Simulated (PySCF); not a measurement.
What settings do to a single point of ThO2(H2O)5

The sound run of ThO2(H2O)5 (singlet; a saddle point, relaxed within its symmetry) uses PySCF 2.14.0, RKS BP86, Th Stuttgart RSC 1997 with ECP60, O def2-SVP, H def2-SVP; non-relativistic Hamiltonian with scalar-relativistic core potentials where named; density fitting; no spin-orbit coupling, grid (50, 194), threshold 1e-8 Eh and 55 cycles, at the relaxed geometry:

```xyz
18

Th    0.0000    0.0000    0.0000
O     0.0000    0.0000    1.9904
O     0.0000    0.0000   -1.9904
O     2.7128   -0.2177    0.0000
H     2.9939    0.3045    0.7776
H     2.9939    0.3045   -0.7776
O     1.0454    2.5128    0.0000
H     0.6355    2.9415    0.7776
H     0.6355    2.9415   -0.7776
O    -2.0667    1.7707    0.0000
H    -2.6011    1.5134    0.7776
H    -2.6011    1.5134   -0.7776
O    -2.3227   -1.4184    0.0000
H    -2.2431   -2.0061    0.7776
H    -2.2431   -2.0061   -0.7776
O     0.6312   -2.6473    0.0000
H     1.2148   -2.7533    0.7776
H     1.2148   -2.7533   -0.7776
```

There Th1 has a Mulliken charge of -0.36 e and the dipole about the centre of mass is 0.00 D. Each run below changes one thing and starts from free metal ions and neutral atoms unless it says otherwise; with 55 cycles, smearing, a level shift and second-order steps follow where DIIS fails, and their cycles count. Energy shifts count from the sound run. On f atoms grids over 110 angular points are at least (60, 302).

```
                                               change        outcome  cycles  energy shift (eV)  largest force component (eV/Å)  charge on Th1 (e)  dipole about the centre of mass (D)
start from the bare core Hamiltonian, limit 78 cycles  not converged      78                  –                               –                  –                                    –
                                      threshold 1e-05      converged       9             0.0002                            0.02              -0.36                                 0.00
```

How does the run with this change end: grid (99, 590)?

outcome converged, cycles 12, energy shift (eV) 0.0030, largest force component (eV/Å) 0.01, charge on Th1 (e) -0.36, dipole about the centre of mass (D) 0.00.

Forces carry noise of the integration grid, about 0.01 to 0.03 eV/Å.

Cost: 5 timed runs behind this (inputs of 18 atoms; 1 unconverged or failed) lasted 20 s to 4 min of wall time each (median 50 s), on 4 threads of Arm Neoverse V1. The hosts were shared with other jobs.
